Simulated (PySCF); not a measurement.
Species: Ga(SeMe2)Cl3, C2H6Cl3GaSe.
Geometry (PBE0-D3(BJ)/def2-SVP, Å), atoms numbered from 1 in this order:
```xyz
13
C2H6Cl3GaSe angstrom
Ga     0.5722    0.7124   -1.7614
Se     0.4864    0.6950    0.7657
C      0.9585   -1.1725    0.9884
C     -1.4445    0.5509    0.8711
H      0.3900   -1.7681    0.2618
H      0.7545   -1.4785    2.0218
H      2.0325   -1.2463    0.7721
H     -1.7786   -0.2362    0.1823
H     -1.7396    0.3427    1.9067
H     -1.8390    1.5219    0.5437
Cl     2.6865    0.5566   -2.1642
Cl    -0.4768    2.5581   -2.1612
Cl    -0.5712   -1.0882   -2.2045
```

The closed-shell ground state was solved at several levels (PySCF, density fitting, gas phase). The calculation is non-relativistic and has no spin–orbit coupling, an omission that weighs most on gallium and selenium.

```
                          level  basis functions  total energy (Eh)  HOMO (eV)  LUMO (eV)  gap (eV)  dipole (D)
B3LYP/pcSseg-1 (pcSseg-2 on Ga)              240         -5786.8982      -8.08      -1.13      6.95        6.33
            CAM-B3LYP/def2-SVPD              248         -5786.2511      -9.58      -0.25      9.33        6.36
  PBE/pcSseg-1 (pcSseg-2 on Ga)              240         -5785.4455      -7.10      -1.79      5.31        6.22
```

(1) What might PBE0/pcSseg-1 (pcSseg-2 on Ga) (240 basis functions) give for the same quantities?

(2) Over all these levels, which gives the widest orbital gap and which the narrowest?

(3) In the pcSseg-1 (pcSseg-2 on Ga) basis, how does the gap go with the fixed share of exact exchange?

(4) How far do the dipole and the HOMO energy spread over the levels?

## Answers

(1) Total energy -5785.6656 Eh, HOMO -8.35 eV, LUMO -0.86 eV, gap 7.49 eV, dipole 6.38 D.

(2) CAM-B3LYP/def2-SVPD (range-separated hybrid) has the widest, 9.33 eV, and PBE/pcSseg-1 (pcSseg-2 on Ga) (GGA) the narrowest, 5.31 eV. Functional and basis both differ between the two, so the spread mixes both effects.

(3) PBE (0 %) 5.31 eV; B3LYP (20 %) 6.95 eV; PBE0 (25 %) 7.49 eV. Each rise in the share widens the gap here.

(4) The dipole runs from 6.22 to 6.38 D (mean 6.32 D) and the HOMO from -9.58 to -7.10 eV.

Wall time of the runs with 13 atoms in the input: B3LYP/pcSseg-1 Ga:pcSseg-2 NMR shielding, 58 s; PBE/pcSseg-1 Ga:pcSseg-2 NMR shielding, 63 s; PBE0/pcSseg-1 Ga:pcSseg-2 NMR shielding, 71 s; TDDFT CAM-B3LYP/def2-SVPD, 2.2 min. They ran on one thread of Arm Neoverse V1. Each time covers all that its run computed. The hosts were shared, so the times are rough.
